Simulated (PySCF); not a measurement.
# NMR parameters of In(SMe2)Cl3

In(SMe2)Cl3, C2H6Cl3InS, point group C1.

Geometry (Å), atoms numbered from 1 in this order:
```xyz
13

In    0.6556    0.7205   -1.8174
S     0.3872    0.6174    0.7989
C     0.8740   -1.1060    1.0405
C    -1.4177    0.5088    0.8265
H     0.3689   -1.7444    0.3016
H     0.6385   -1.4122    2.0682
H     1.9603   -1.1446    0.8802
H    -1.7573   -0.2508    0.1078
H    -1.7552    0.2786    1.8456
H    -1.7888    1.4970    0.5212
Cl    2.9725    0.5303   -2.0985
Cl   -0.5244    2.7052   -2.2151
Cl   -0.5830   -1.2519   -2.2375
```

GIAO calculations in PySCF on the PBE0-D3(BJ)/def2-SVP structure: isolated species, scalar relativity only through the core potential, equivalent atoms averaged; basis pcSseg-1 (def2-TZVP on In).

Task: Give the isotropic shieldings (ppm) with PBE0, wB97X-D.

Result: 
```json
{"atoms": "Cl11/Cl12/Cl13", "environment": "chlorine bonded to In", "PBE0": "969", "wB97X-D": "986"}
{"atoms": "S2", "environment": "sulfur bonded to 2 C, In", "PBE0": "574", "wB97X-D": "579"}
{"atoms": "C3/C4", "environment": "carbon bonded to S, 3 H", "PBE0": "163.1", "wB97X-D": "163.4"}
{"atoms": "H5/H6/H7/H8/H9/H10", "environment": "hydrogen on a carbon bonded to S", "PBE0": "28.81", "wB97X-D": "28.93"}
{"atoms": "HOMO–LUMO gap (eV)", "environment": "–", "PBE0": "6.58", "wB97X-D": "10.08"}
```

Task: And the chemical shifts, against references computed in the same way?

Result: 
| atoms | nucleus, reference | PBE0 | wB97X-D |
| --- | --- | --- | --- |
| Cl11/Cl12/Cl13 | $^{35}$Cl, HCl | -26 | -46 |
| S2 | $^{33}$S, CS2 | -78 | -85 |
| C3/C4 | $^{13}$C, TMS | 21.3 | 21.1 |
| H5/H6/H7/H8/H9/H10 | $^{1}$H, TMS | 2.46 | 2.45 |

Task: Which part of the shielding of Cl11/Cl12/Cl13 depends on the functional?

Result: Diamagnetic: PBE0 1149, wB97X-D 1149 ppm; paramagnetic: PBE0 -180, wB97X-D -163 ppm. The diamagnetic part, set mainly by inner electrons, hardly moves; the paramagnetic part goes with low-lying magnetically allowed excitations and carries the spread.

In is described by an effective core potential, so it has no shielding of its own here; spin–orbit effects on the atoms bonded to it, which can be large, are absent, and the values of these neighbours are rough. The averaged Cl atoms aren't alike in the static structure (σ from 959 to 987 ppm); the average presumes fast exchange among these sites.

Wall time of the runs with 13 atoms in the input: PBE0/pcSseg-1 In:def2-TZVP NMR shielding, 45 s; wB97X-D/pcSseg-1 In:def2-TZVP NMR shielding, 46 s. They ran on one thread of Intel Xeon Platinum 8375C. The times give a sense of scale, and aren't a controlled comparison. The hosts were shared with other jobs, which can slow a run.
